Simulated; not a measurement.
# Which is lower?

The two ends of one reaction step of C2H6O2Si, closed shell (PBE0-D4/def2-TZVP).

A:

Si1  (-0.878, -0.886, -0.713)
C2  (0.710, -0.981, 0.273)
H3  (-1.936, -1.724, -0.089)
H4  (-0.662, -1.358, -2.106)
H5  (-1.375, 0.516, -0.773)
O6  (0.950, 2.657, -0.308)
C7  (0.339, 2.483, 0.659)
O8  (-0.267, 2.309, 1.629)
H9  (1.073, -2.011, 0.316)
H10  (1.491, -0.369, -0.185)
H11  (0.554, -0.637, 1.297)
(Å)

B:

Si1  (-1.347, -0.152, -1.013)
C2  (1.182, -0.352, 0.768)
H3  (-1.824, -1.222, -0.100)
H4  (-0.435, -0.744, -2.024)
H5  (-2.488, 0.520, -1.669)
O6  (-0.566, 1.036, -0.153)
C7  (0.535, 0.997, 0.634)
O8  (0.927, 1.990, 1.164)
H9  (1.486, -0.727, -0.213)
H10  (2.053, -0.275, 1.414)
H11  (0.476, -1.071, 1.192)
(Å)

Basis: def2-TZVPP; cores frozen in the correlated methods. B3LYP uses VWN-RPA correlation.

Task: Which structure is lower at CCSD(T), and by how much? (An estimate is asked for; the value comes from the calculation.)

Result: Computed: B, by 5.50 kcal/mol (electronic energy, against the other). By their contacts, A is a complex of CH₆Si ([CH3][SiH3]) + CO₂ and B is C₂H₆O₂Si (CC(=O)O[SiH3]).

All methods give the same order:

```json
{"method": "SPW92", "E(B) − E(A) (kcal/mol)": "-13.88"}
{"method": "PBE-D4", "E(B) − E(A) (kcal/mol)": "-3.53"}
{"method": "BLYP-D4", "E(B) − E(A) (kcal/mol)": "-2.42"}
{"method": "r2SCAN-D4", "E(B) − E(A) (kcal/mol)": "-5.41"}
{"method": "B97M-V", "E(B) − E(A) (kcal/mol)": "-3.97"}
{"method": "PBE0-D4", "E(B) − E(A) (kcal/mol)": "-6.89"}
{"method": "B3LYP-D4", "E(B) − E(A) (kcal/mol)": "-5.54"}
{"method": "r2SCAN0-D4", "E(B) − E(A) (kcal/mol)": "-8.16"}
{"method": "BHLYP-D4", "E(B) − E(A) (kcal/mol)": "-9.51"}
{"method": "CAM-B3LYP-D4", "E(B) − E(A) (kcal/mol)": "-8.62"}
{"method": "wB97X-V", "E(B) − E(A) (kcal/mol)": "-7.67"}
{"method": "wB97M-V", "E(B) − E(A) (kcal/mol)": "-7.30"}
{"method": "B2PLYP", "E(B) − E(A) (kcal/mol)": "-3.99"}
{"method": "PBE-QIDH", "E(B) − E(A) (kcal/mol)": "-7.46"}
{"method": "RPA on PBE", "E(B) − E(A) (kcal/mol)": "-3.39"}
{"method": "HF", "E(B) − E(A) (kcal/mol)": "-5.66"}
{"method": "MP2", "E(B) − E(A) (kcal/mol)": "-4.02"}
{"method": "CCSD", "E(B) − E(A) (kcal/mol)": "-6.55"}
{"method": "CCSD(T)", "E(B) − E(A) (kcal/mol)": "-5.50"}
```

No T1 diagnostic of these runs exceeds 0.015.

Labels in which every atom is bracketed show which atoms are joined, not bond orders.

For scale, one of the runs: CCSD(T)/def2-TZVPP, 250 basis functions, launched by `dft run in.yaml --threads 4 --pin off --events-out ev --progress --plain --max-ram 9574MiB`. Time: 3 min of wall clock on 4 CPU threads of an Arm Neoverse V1; the host was shared. Peak host memory: 5.5 GiB.
